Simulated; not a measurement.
Species: Hs XVII. Configuration: [Rn] 5f6. Calculated with a radial shooting solver on a logarithmic mesh with Libxc functionals: Dirac Kohn-Sham, BLYP, spin-unpolarised, spherical densities, finite nucleus; open shells are shared between the two j in proportion to 2j + 1; Fermi nuclear charge, rms radius 5.97 fm (estimated from 0.836 A^(1/3) + 0.57 fm).

Unscreened Slater integrals over Kohn-Sham orbitals (cm^-1). Large and small components are both included.

\begin{tabular}{lr}
integral & value \\ \hline
F0(6p3/2,6p3/2) & 178980 \\
F2(6p3/2,6p3/2) & 98512 \\
F0(6p3/2,5f7/2) & 207360 \\
F2(6p3/2,5f7/2) & 86056 \\
G2(6p3/2,5f7/2) & 34966 \\
G4(6p3/2,5f7/2) & 29969 \\
F0(6p3/2,6p1/2) & 189580 \\
G2(6p3/2,6p1/2) & 91656 \\
F0(6p3/2,5f5/2) & 208120 \\
F2(6p3/2,5f5/2) & 85161 \\
G2(6p3/2,5f5/2) & 33404 \\
G4(6p3/2,5f5/2) & 28872 \\
F0(5f7/2,5f7/2) & 279330 \\
F2(5f7/2,5f7/2) & 144670 \\
F4(5f7/2,5f7/2) & 97715 \\
F6(5f7/2,5f7/2) & 73180 \\
F0(5f7/2,6p1/2) & 228700 \\
G4(5f7/2,6p1/2) & 46859 \\
F0(5f7/2,5f5/2) & 281570 \\
F2(5f7/2,5f5/2) & 145690 \\
F4(5f7/2,5f5/2) & 98370 \\
G2(5f7/2,5f5/2) & 145240 \\
G4(5f7/2,5f5/2) & 98117 \\
G6(5f7/2,5f5/2) & 73480 \\
F0(6p1/2,6p1/2) & 203930 \\
F0(6p1/2,5f5/2) & 229730 \\
G2(6p1/2,5f5/2) & 56864 \\
F0(5f5/2,5f5/2) & 283890 \\
F2(5f5/2,5f5/2) & 146830 \\
F4(5f5/2,5f5/2) & 99142 \\
\end{tabular}

The calculation behind this took 0.17 s of wall time on one thread (processor not recorded).
